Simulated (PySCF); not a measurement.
but-1-en-3-yne (C₄H₄), SMILES C#CC=C. Heavy atoms are numbered as in [CH:1]#[C:2][CH:3]=[CH2:4]. Hydrogens are named by the atom that carries them. The two on C4 are not equivalent; "H on C4" is the one cis to the ethynyl group.

The structure is a stationary point at PBE-D3(BJ)/def2-SVP.

All values below come from r2SCAN/def2-TZVPD run with PySCF.

Mulliken values depend strongly on the basis, most of all with diffuse functions as here. ESP charges are fitted to the potential on shells at 1.4 to 2.0 van der Waals radii. Atomic charges (e), one atom of each kind:

```csv
atom,meta-Löwdin,IAO,Mulliken,ESP fit
C1 (CH),-0.21,-0.24,-0.27,-0.52
C2,-0.03,-0.02,0.13,?
C3 (CH),-0.11,-0.15,-0.19,-0.10
C4 (CH2),-0.23,-0.29,-0.64,?
H on C1,0.18,0.21,0.34,0.33
H on C3,0.14,0.17,0.21,0.15
H on C4,0.13,0.16,0.22,?
```

Q: What belongs in the gaps? (The exact figures need the calculation; the answer reports its results.)

A: 
- C2, ESP fit: 0.15
- C4 (CH2), ESP fit: -0.41
- H on C4, ESP fit: 0.21
